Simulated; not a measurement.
Input (CAM-B3LYP/def2-TZVPD):

Input:
```yaml
crystal:
  periodic: [false, false, false]
  atoms:
    - {symbol: Si, position_ang: [-0.00000000, -0.00000000, -1.07781535]}
    - {symbol: Cl, position_ang: [0.00000000, 0.00000000, 0.88761264]}
basis:
  gaussian:
    orbitals: def2-TZVPD
hamiltonian:
  xc: {name: CAM-B3LYP}
total_charge: 1
output: {forces: true}
```

End of the output:

```
WARN dft: RAYON_NUM_THREADS=1 ignored (pool sized by the plan → 1); use --threads N
Functional definition: CAM-B3LYP
integrals: 0.02 GiB planned
580 factors; their error is unknown
integrals: 0.06 GiB planned
150 factors; integrals over basis functions are off by at most 4.3e-4 eV
mean field: 0.25 GiB planned
mean field evaluation 1: about -20389.0359 eV, gradient 4.0e1 eV
mean field evaluation 2: about -20385.0903 eV, gradient 5.8e1 eV
mean field evaluation 4: about -20393.0395 eV, gradient 1.7e0 eV
mean field evaluation 8: about -20393.0461 eV, gradient 8.2e-2 eV
mean field evaluation 16: about -20393.0713 eV, gradient 7.0e-6 eV
mean field -20393.07126698 eV, -749.4315461414 hartree, gradient 7.0e-6 eV, S^2 0.000000; 0 other end points of the search recorded, 0 dependent functions left out
the calculation of the forces begins
reference -20393.07136196 eV, -749.4315496318 hartree; 15, 15 occupied and 74, 74 virtual orbitals, 580 factors
Total energy: -20393.07136196 eV, -749.4315496318 hartree
Atom 0 at    -0.000000    -0.000000    -1.077815 Å, force    -0.000000    -0.000000     0.380999 eV/Å
Atom 1 at     0.000000     0.000000     0.887613 Å, force     0.000000     0.000000    -0.380999 eV/Å
Dipole moment:    -0.000000    -0.000000    -0.711575 e Å
```
